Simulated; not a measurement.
Results of a calculation; reference values are marked as such.
All-electron atom: the iodine ion I3+ in [Kr] 4d10 5s2 5p2. Level of theory: scalar-relativistic Kohn-Sham, exchange-only B88, spin-polarised, spherical densities, finite nucleus; open shells are filled with parallel spins first (spin-orbit coupling, left out, can overturn this in heavy ions); Fermi nuclear charge, rms radius 4.75 fm (a radial shooting solver on a logarithmic mesh with Libxc functionals).

Unscreened Slater integrals over Kohn-Sham orbitals (cm^-1). They are taken over the spin-up orbitals. Empty in this configuration: 5d.

integral,value
"F0(5p,5p)",93128
"F2(5p,5p)",50831
"F0(5p,5s)",99265
"G1(5p,5s)",66685
"F0(5p,4d)",115490
"F2(5p,4d)",33411
"G1(5p,4d)",10668
"G3(5p,4d)",9956.5
"F0(5p,4p)",117440
"F2(5p,4p)",28844
"G0(5p,4p)",5720.2
"G2(5p,4p)",7361.8
"F0(5p,5d)",76902
"F2(5p,5d)",37944
"G1(5p,5d)",43244
"G3(5p,5d)",27162
"F0(5s,5s)",107320
"F0(5s,4d)",130430
"G2(5s,4d)",16547
"F0(5s,4p)",133120
"G1(5s,4p)",9652.8
"F0(5s,5d)",79738
"G2(5s,5d)",26634
"F0(4d,4d)",215580
"F2(4d,4d)",109080
"F4(4d,4d)",72361
"F0(4d,4p)",230560
"F2(4d,4p)",117150
"G1(4d,4p)",149080
"G3(4d,4p)",92369
"F0(4d,5d)",87302
"F2(4d,5d)",17887
"F4(4d,5d)",7668.6
"G0(4d,5d)",4417.8
"G2(4d,5d)",5227.4
"G4(4d,5d)",4238.0
"F0(4p,4p)",249180
"F2(4p,4p)",130780
"F0(4p,5d)",88398
"F2(4p,5d)",15498
"G1(4p,5d)",6037.7
"G3(4p,5d)",4628.1
"F0(5d,5d)",67874
"F2(5d,5d)",36553
"F4(5d,5d)",24642

Derived for the open shells (J is the average intra-shell exchange parameter used in DFT+U). 5p: J = F2/5 = 10170 cm^-1.

The run behind this needed 0.24 s on one thread of Arm Neoverse V2. The host was shared, so the time is rough.
